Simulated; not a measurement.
The numbers below are computed, except where a source is named.
Sm II, configuration [Kr] 4d10 4f6 5s1 5p6 6s2 (not the ground configuration). Level of theory: scalar-relativistic Kohn-Sham, LDA (Slater exchange, Perdew-Zunger correlation), spin-polarised, spherical densities, point nucleus; open shells are filled with parallel spins first (spin-orbit coupling, left out, can overturn this in heavy ions) (a radial shooting solver on a logarithmic mesh with Libxc functionals).

Local quantities along the radius. ELF = 1/(1 + alpha^2) is the electron localisation function; alpha = (tau - tau_W)/tau_unif compares the Pauli kinetic energy density with that of the uniform gas (summed over spins). tau is taken from the large components.

```
   r/bohr * ELF (the largest magnitude, 0.999, reaches the edge; | marks zero)
 0.001491 |                                                      *
  0.00202 |                                                      *
 0.002738 |                                                      *
 0.003711 |                                                      *
 0.005029 |                                                      *
 0.006815 |                                                      *
 0.009237 |                                                     *
  0.01252 |                                                    *
  0.01697 |                                               *
  0.02299 |                               *
  0.03116 |                  *
  0.04223 |                      *
  0.05724 |                                     *
  0.07757 |                                       *
   0.1043 |                        *
   0.1413 |                    *
   0.1916 |                                     *
   0.2596 |                                     *
   0.3518 |            *
   0.4768 |                              *
   0.6462 |                                       *
   0.8758 |                      *
    1.187 |                   *
    1.609 |                              *
     2.18 |               *
    2.955 |         *
    4.005 |                                         *
    5.427 |                                                     *
    7.355 |                                                      *
    9.968 |                                                      *
```

On this mesh the ELF has minima near r = 0.036, 0.12, 0.35, 1.0, 2.5 bohr, which separate the shells, and maxima near 0.067 (0.74), 0.22 (0.75), 0.65 (0.72), 1.6 (0.56), 7.4 (1.00).

The run behind this needed 0.3 s of wall time on one thread (processor not recorded).
